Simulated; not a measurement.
Input (r2SCAN/def2-TZVP):

Input:
```yaml
crystal:
  periodic: [false, false, false]
  atoms:
    - {symbol: F, position_ang: [0.97272765, 1.36834097, -1.43399398]}
    - {symbol: H, position_ang: [-0.00015240, 1.35930830, -1.26997518]}
    - {symbol: O, position_ang: [-1.80058788, -0.01989476, 1.32321743]}
    - {symbol: H, position_ang: [-1.11414281, -0.73527553, 1.34000439]}
    - {symbol: H, position_ang: [-1.73281661, 0.43264982, 2.16928368]}
    - {symbol: O, position_ang: [2.08891159, -0.81605466, -0.30246801]}
    - {symbol: H, position_ang: [1.73767591, -0.03581553, -0.77893499]}
    - {symbol: H, position_ang: [2.93452408, -0.54502339, 0.06709680]}
    - {symbol: O, position_ang: [-1.43884068, 1.24647832, -0.97422846]}
    - {symbol: H, position_ang: [-1.62851306, 0.82308786, -0.09251102]}
    - {symbol: H, position_ang: [-1.97992608, 2.03762535, -1.04787812]}
    - {symbol: O, position_ang: [0.16878109, -1.83915767, 1.30273430]}
    - {symbol: H, position_ang: [-0.02410368, -2.72546347, 0.98236027]}
    - {symbol: H, position_ang: [0.90679301, -1.49713195, 0.74245781]}
basis:
  gaussian:
    orbitals: def2-TZVP
hamiltonian:
  xc: {name: r2SCAN}
relax: {f_tol: 0.003, max_steps: 100}
```

Output:

```
Functional definition: r2SCAN
integrals: 0.11 GiB planned
1156 factors; their error is unknown
0.21 GiB of the device are held for the grids
0.93 GiB of device memory are held for the factors and their scratch space
mean field: 0.68 GiB planned
mean field evaluation 1: about -11036.8062 eV, gradient 1.1e2 eV
mean field evaluation 2: about -11011.2917 eV, gradient 1.6e2 eV
mean field evaluation 4: about -11053.2058 eV, gradient 6.9e0 eV
mean field evaluation 8: about -11053.2702 eV, gradient 1.3e-1 eV
mean field evaluation 16: about -11053.2461 eV, gradient 9.9e-4 eV
mean field -11053.24612083 eV, -406.1993027811 hartree, gradient 3.0e-5 eV, S^2 0.000000; 0 other end points of the search recorded, 0 dependent functions left out
the calculation of the forces begins
reference -11053.24613126 eV, -406.1993031644 hartree; 25, 25 occupied and 184, 184 virtual orbitals, 1156 factors
relax step   1: F+E_penalty+E_count = -11053.24612083 eV  Δ(F+E_penalty+E_count) = +0.000e0 eV  max|allowed force component| = 9.165e-2 eV/Å  Δτ_max = 0.0000 Å  (28 SCF iters, accepted)
these checks for a lower state are left out or cut short: starts, cluster_reference, orbital_swaps, neighbouring_geometries, increment
integrals: 0.11 GiB planned
1156 factors; their error is unknown
0.21 GiB of the device are held for the grids
0.93 GiB of device memory are held for the factors and their scratch space
mean field: 0.69 GiB planned
mean field -11053.24959164 eV, -406.1994303312 hartree, gradient 8.5e-6 eV, S^2 0.000000; 0 other end points of the search recorded, 0 dependent functions left out
the calculation of the forces begins
reference -11053.24960204 eV, -406.1994307135 hartree; 25, 25 occupied and 184, 184 virtual orbitals, 1156 factors
relax step   2: F+E_penalty+E_count = -11053.24959164 eV  Δ(F+E_penalty+E_count) = -3.471e-3 eV  max|allowed force component| = 1.367e-1 eV/Å  Δτ_max = 0.0249 Å  (30 SCF iters, accepted)
these checks for a lower state are left out or cut short: starts, cluster_reference, orbital_swaps, neighbouring_geometries, increment
integrals: 0.11 GiB planned
1156 factors; their error is unknown
0.21 GiB of the device are held for the grids
0.93 GiB of device memory are held for the factors and their scratch space
mean field: 0.69 GiB planned
mean field evaluation 32: about -11053.2533 eV, gradient 9.3e-6 eV
mean field -11053.25333072 eV, -406.1995677397 hartree, gradient 9.3e-6 eV, S^2 0.000000; 0 other end points of the search recorded, 0 dependent functions left out
the calculation of the forces begins
reference -11053.25334108 eV, -406.1995681204 hartree; 25, 25 occupied and 184, 184 virtual orbitals, 1156 factors
relax step   3: F+E_penalty+E_count = -11053.25333072 eV  Δ(F+E_penalty+E_count) = -3.739e-3 eV  max|allowed force component| = 1.317e-1 eV/Å  Δτ_max = 0.0436 Å  (31 SCF iters, accepted)
these checks for a lower state are left out or cut short: starts, cluster_reference, orbital_swaps, neighbouring_geometries, increment
integrals: 0.11 GiB planned
1156 factors; their error is unknown
0.21 GiB of the device are held for the grids
0.93 GiB of device memory are held for the factors and their scratch space
mean field: 0.69 GiB planned
mean field -11053.25360737 eV, -406.1995779066 hartree, gradient 9.1e-6 eV, S^2 0.000000; 0 other end points of the search recorded, 0 dependent functions left out
the calculation of the forces begins
reference -11053.25361770 eV, -406.1995782861 hartree; 25, 25 occupied and 184, 184 virtual orbitals, 1156 factors
relax step   4: F+E_penalty+E_count = -11053.25360737 eV  Δ(F+E_penalty+E_count) = -2.767e-4 eV  max|allowed force component| = 8.866e-2 eV/Å  Δτ_max = 0.0113 Å  (30 SCF iters, accepted)
these checks for a lower state are left out or cut short: starts, cluster_reference, orbital_swaps, neighbouring_geometries, increment
integrals: 0.11 GiB planned
1156 factors; their error is unknown
0.21 GiB of the device are held for the grids
0.93 GiB of device memory are held for the factors and their scratch space
mean field: 0.69 GiB planned
mean field -11053.25416224 eV, -406.1995982974 hartree, gradient 8.9e-6 eV, S^2 0.000000; 0 other end points of the search recorded, 0 dependent functions left out
the calculation of the forces begins
reference -11053.25417258 eV, -406.1995986774 hartree; 25, 25 occupied and 184, 184 virtual orbitals, 1156 factors
relax step   5: F+E_penalty+E_count = -11053.25416224 eV  Δ(F+E_penalty+E_count) = -5.549e-4 eV  max|allowed force component| = 2.744e-2 eV/Å  Δτ_max = 0.0175 Å  (31 SCF iters, accepted)
these checks for a lower state are left out or cut short: starts, cluster_reference, orbital_swaps, neighbouring_geometries, increment
integrals: 0.11 GiB planned
1156 factors; their error is unknown
0.21 GiB of the device are held for the grids
0.93 GiB of device memory are held for the factors and their scratch space
mean field: 0.69 GiB planned
mean field -11053.25426579 eV, -406.1996021028 hartree, gradient 8.9e-6 eV, S^2 0.000000; 0 other end points of the search recorded, 0 dependent functions left out
the calculation of the forces begins
reference -11053.25427613 eV, -406.1996024830 hartree; 25, 25 occupied and 184, 184 virtual orbitals, 1156 factors
relax step   6: F+E_penalty+E_count = -11053.25426579 eV  Δ(F+E_penalty+E_count) = -1.035e-4 eV  max|allowed force component| = 1.191e-2 eV/Å  Δτ_max = 0.0136 Å  (32 SCF iters, accepted)
these checks for a lower state are left out or cut short: starts, cluster_reference, orbital_swaps, neighbouring_geometries, increment
integrals: 0.11 GiB planned
1156 factors; their error is unknown
0.21 GiB of the device are held for the grids
0.93 GiB of device memory are held for the factors and their scratch space
mean field: 0.69 GiB planned
mean field -11053.25434457 eV, -406.1996049980 hartree, gradient 9.0e-6 eV, S^2 0.000000; 0 other end points of the search recorded, 0 dependent functions left out
the calculation of the forces begins
reference -11053.25435491 eV, -406.1996053781 hartree; 25, 25 occupied and 184, 184 virtual orbitals, 1156 factors
relax step   7: F+E_penalty+E_count = -11053.25434457 eV  Δ(F+E_penalty+E_count) = -7.878e-5 eV  max|allowed force component| = 4.561e-3 eV/Å  Δτ_max = 0.0111 Å  (31 SCF iters, accepted)
these checks for a lower state are left out or cut short: starts, cluster_reference, orbital_swaps, neighbouring_geometries, increment
integrals: 0.11 GiB planned
1156 factors; their error is unknown
0.21 GiB of the device are held for the grids
0.93 GiB of device memory are held for the factors and their scratch space
mean field: 0.69 GiB planned
mean field evaluation 64: about -11053.2544 eV, gradient 2.2e-4 eV
mean field -11053.25435412 eV, -406.1996053489 hartree, gradient 9.0e-6 eV, S^2 0.000000; 0 other end points of the search recorded, 0 dependent functions left out
the calculation of the forces begins
reference -11053.25436446 eV, -406.1996057290 hartree; 25, 25 occupied and 184, 184 virtual orbitals, 1156 factors
relax step   8: F+E_penalty+E_count = -11053.25435412 eV  Δ(F+E_penalty+E_count) = -9.549e-6 eV  max|allowed force component| = 8.398e-4 eV/Å  Δτ_max = 0.0042 Å  (31 SCF iters, accepted)
these checks for a lower state are left out or cut short: starts, cluster_reference, orbital_swaps, neighbouring_geometries, increment
integrals: 0.11 GiB planned
1156 factors; their error is unknown
0.21 GiB of the device are held for the grids
0.93 GiB of device memory are held for the factors and their scratch space
mean field: 0.69 GiB planned
mean field -11053.25436073 eV, -406.1996055919 hartree, gradient 9.0e-6 eV, S^2 0.000000; 0 other end points of the search recorded, 0 dependent functions left out
the calculation of the forces begins
reference -11053.25437107 eV, -406.1996059720 hartree; 25, 25 occupied and 184, 184 virtual orbitals, 1156 factors
relax step   9: F+E_penalty+E_count = -11053.25436073 eV  Δ(F+E_penalty+E_count) = -6.614e-6 eV  max|allowed force component| = 1.245e-3 eV/Å  Δτ_max = 0.0079 Å  (31 SCF iters, accepted)
these checks for a lower state are left out or cut short: starts, cluster_reference, orbital_swaps, neighbouring_geometries, increment
integrals: 0.11 GiB planned
1156 factors; their error is unknown
0.21 GiB of the device are held for the grids
0.93 GiB of device memory are held for the factors and their scratch space
mean field: 0.69 GiB planned
mean field -11053.25436246 eV, -406.1996056555 hartree, gradient 9.0e-6 eV, S^2 0.000000; 0 other end points of the search recorded, 0 dependent functions left out
the calculation of the forces begins
reference -11053.25437280 eV, -406.1996060356 hartree; 25, 25 occupied and 184, 184 virtual orbitals, 1156 factors
relax step  10: F+E_penalty+E_count = -11053.25436246 eV  Δ(F+E_penalty+E_count) = -1.730e-6 eV  max|allowed force component| = 1.475e-3 eV/Å  Δτ_max = 0.0046 Å  (31 SCF iters, accepted)
integrals: 0.11 GiB planned
1156 factors; their error is unknown
0.21 GiB of the device are held for the grids
0.93 GiB of device memory are held for the factors and their scratch space
mean field: 0.69 GiB planned
mean field evaluation 96: about -11053.2785 eV, gradient 1.7e-1 eV
mean field -11053.25436246 eV, -406.1996056555 hartree, gradient 9.0e-6 eV, S^2 0.000000; 1 other end points of the search recorded, 0 dependent functions left out
the calculation of the forces begins
reference -11053.25437280 eV, -406.1996060356 hartree; 25, 25 occupied and 184, 184 virtual orbitals, 1156 factors
Total energy: -11053.25437280 eV, -406.1996060356 hartree
Atom 0 at     0.960075     1.365571    -1.362969 Å, force    -0.001356    -0.000131     0.000172 eV/Å
Atom 1 at    -0.028443     1.333686    -1.226582 Å, force     0.001000     0.000410    -0.000088 eV/Å
Atom 2 at    -1.779918    -0.015779     1.300268 Å, force     0.000332    -0.000067    -0.000236 eV/Å
Atom 3 at    -1.084636    -0.730188     1.317855 Å, force     0.000265     0.000196    -0.000119 eV/Å
Atom 4 at    -1.679772     0.458951     2.131160 Å, force    -0.000041     0.000064     0.000025 eV/Å
Atom 5 at     2.059696    -0.821378    -0.312224 Å, force    -0.000553    -0.001475     0.000208 eV/Å
Atom 6 at     1.705405    -0.024504    -0.764097 Å, force     0.000181     0.000688     0.000037 eV/Å
Atom 7 at     2.896041    -0.547026     0.075924 Å, force     0.000190     0.000619     0.000015 eV/Å
Atom 8 at    -1.432306     1.200292    -0.984584 Å, force    -0.000667     0.001075    -0.000120 eV/Å
Atom 9 at    -1.614047     0.789005    -0.087335 Å, force    -0.000005    -0.000366     0.000388 eV/Å
Atom 10 at    -1.942825     2.013537    -1.039389 Å, force     0.000844    -0.001102    -0.000154 eV/Å
Atom 11 at     0.167789    -1.809241     1.295281 Å, force    -0.000026    -0.000064    -0.000009 eV/Å
Atom 12 at    -0.040631    -2.687422     0.961781 Å, force     0.000063     0.000203    -0.000064 eV/Å
Atom 13 at     0.903901    -1.471831     0.722076 Å, force    -0.000227    -0.000050    -0.000055 eV/Å
Dipole moment:    -0.123509     0.150207     0.405235 e Å
```
